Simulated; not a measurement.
ethylene glycol (C$_{2}$H$_{6}$O$_{2}$), singlet, at a GFN2-xTB geometry. Base run: HF/3-21G.

Here is a job for the program.
Input:
```yaml
crystal:
  periodic: [false, false, false]
  atoms:
    - {symbol: O, position_ang: [1.38862697, -0.50655432, 0.02194566]}
    - {symbol: C, position_ang: [0.63163470, 0.66843375, -0.19835464]}
    - {symbol: C, position_ang: [-0.80964679, 0.23574802, -0.47099206]}
    - {symbol: O, position_ang: [-1.37630039, -0.40343259, 0.64080028]}
    - {symbol: H, position_ang: [2.30215418, -0.26736004, 0.20373679]}
    - {symbol: H, position_ang: [0.65745438, 1.31370296, 0.68995200]}
    - {symbol: H, position_ang: [1.01699273, 1.22851647, -1.06037086]}
    - {symbol: H, position_ang: [-1.42832720, 1.11028504, -0.68117583]}
    - {symbol: H, position_ang: [-0.81625899, -0.43066573, -1.34505395]}
    - {symbol: H, position_ang: [-0.76255508, -1.09967399, 0.90702455]}
basis:
  gaussian:
    orbitals: 3-21G.json
hamiltonian:
  xc: hf
```
The basis file holds 3-21G in the JSON format of the Basis Set Exchange.

Each row names what was changed in the base input (with any setting that the change needs).

```json
[
 {"change": "base", "ΔE vs base (mEh)": "0.000"},
 {"change": "fitting.mean_field = def2-universal-JKFIT", "ΔE vs base (mEh)": "0.347"},
 {"change": "point_charge = charge:1.0 position_ang:1.5559, -4.6698, 1.3727", "ΔE vs base (mEh)": "-4.371"},
 {"change": "point_charge = charge:0.5 position_ang:-4.5418, 2.1021, 1.5916", "ΔE vs base (mEh)": "-6.038"},
 {"change": "fitting.mean_field = cc-pVTZ-JKFIT", "ΔE vs base (mEh)": "0.052"},
 {"change": "point_charge = charge:-1.0 position_ang:-1.8124, 3.97, 3.0476", "ΔE vs base (mEh)": "1.298"},
 {"change": "lower_state_search = light", "ΔE vs base (mEh)": "0.000"},
 {"change": "forces = on", "ΔE vs base (mEh)": "0.000"},
 {"change": "lower_state_search = off", "ΔE vs base (mEh)": "0.000"},
 {"change": "nuclear_model = gaussian", "ΔE vs base (mEh)": "0.025"},
 {"change": "accuracy = high", "ΔE vs base (mEh)": "-0.019"}
]
```
